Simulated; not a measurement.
`B[SiH2]C#N` + `N#C[O][GaH2]` → `N#C[SiH2][GaH2]` + `BOC#N` at 700 K and 1 bar (redistribution).

Gas-phase electronic energies from the program, PBE0-D4/def2-TZVP geometries. CBS: MP2 limit from def2 TZ/QZ plus the TZ coupled-cluster correction, frozen cores. For Ga outer-core shells are correlated without core-valence functions, which leaves a few kJ/mol of doubt a bond. Scalar relativity is left out up to krypton.

```csv
species,CCSD(T)/CBS energy (Eh),H − E (kJ/mol),S (J/(mol·K))
`B[SiH2]C#N`,-408.97966,183.5,416.8
`N#C[O][GaH2]`,-2093.04540,122.5,388.0
`N#C[SiH2][GaH2]`,-2308.14688,172.3,460.9
`BOC#N`,-193.90056,136.3,340.6
```

H − E and S are ideal-gas, rigid-rotor, harmonic terms from PBE0-D4/def2-TZVP. 1 Eh = 2625.50 kJ/mol, R = 8.31446 J/(mol·K).

Task: By hand: ΔE, ΔH, ΔS and ΔG.

Result: ΔE = (-2308.14688) + (-193.90056) − (-408.97966) − (-2093.04540) = -0.02238 Eh = -58.8 kJ/mol. Δ(H − E) = 172.3 + 136.3 − 183.5 − 122.5 = 2.6, so ΔH = -56.2 kJ/mol. ΔS = 460.9 + 340.6 − 416.8 − 388.0 = -3.3 J/(mol·K). ΔG = -56.2 − 700 × (-3.3)/1000 = -53.9 kJ/mol.

Task: By hand: the equilibrium constant, and the temperature at which ΔG would vanish if ΔH and ΔS stayed fixed.

Result: log₁₀ K = −ΔG/(RT ln 10) = 4.0. ΔG = 0 at ΔH/ΔS = 17030 K, far beyond where these terms or the molecules hold.

The number of gas molecules stays the same, so ΔS is small and ΔH decides. A doubt of 5 kJ/mol in ΔE shifts log₁₀ K by 0.4 here. Modes under 60 cm⁻¹, often nearly free rotors, make the harmonic entropy too high. These are equilibria of isolated gas molecules and say nothing of rates. Largest T1 diagnostic: 0.016 (customary marks: 0.02 for closed shells, 0.045 for open ones).

Wall times of runs on species here (6 to 8 atoms): PBE0-D4/def2-TZVP relaxation (4 runs), 15 s to 2.6 min each; PBE0-D4/def2-TZVP vibrational analysis (4 runs), 47 s to 2.8 min each. They ran on 2 threads of various Arm Neoverse processors. The hosts were shared, so the times are rough. The program was a development build.
